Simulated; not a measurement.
The numbers below are computed, except where a source is named.
All-electron atom: Co XVII in [Ne] 3s1. Level of theory: scalar-relativistic Kohn-Sham, r2SCAN, spin-polarised, spherical densities, finite nucleus; open shells are filled with parallel spins first; meta-GGA in the generalised Kohn-Sham scheme; Fermi nuclear charge, rms radius 3.7875 fm (a radial shooting solver on a logarithmic mesh with Libxc functionals).

Unscreened Slater integrals over Kohn-Sham orbitals (eV). They are taken over the spin-up orbitals. Empty in this configuration: 3p.

\begin{tabular}{lr}
integral & value \\ \hline
F0(3s,3s) & 38.112 \\
F0(3s,2p) & 49.897 \\
G1(3s,2p) & 4.9724 \\
F0(3s,2s) & 48.939 \\
G0(3s,2s) & 3.9517 \\
F0(3s,1s) & 56.503 \\
G0(3s,1s) & 2.5629 \\
F0(3s,3p) & 38.383 \\
G1(3s,3p) & 25.269 \\
F0(2p,2p) & 112.45 \\
F2(2p,2p) & 53.211 \\
F0(2p,2s) & 103.63 \\
G1(2p,2s) & 59.681 \\
F0(2p,1s) & 153.88 \\
G1(2p,1s) & 26.464 \\
F0(2p,3p) & 51.363 \\
F2(2p,3p) & 12.462 \\
G0(2p,3p) & 5.0350 \\
G2(2p,3p) & 5.4318 \\
F0(2s,2s) & 97.948 \\
F0(2s,1s) & 137.62 \\
G0(2s,1s) & 12.819 \\
F0(2s,3p) & 49.996 \\
G1(2s,3p) & 3.9334 \\
F0(1s,1s) & 455.89 \\
F0(1s,3p) & 58.773 \\
G1(1s,3p) & 5.3425 \\
F0(3p,3p) & 38.741 \\
F2(3p,3p) & 19.697 \\
\end{tabular}

Cost: the calculation behind this needed 0.09 s on one thread (processor not recorded).
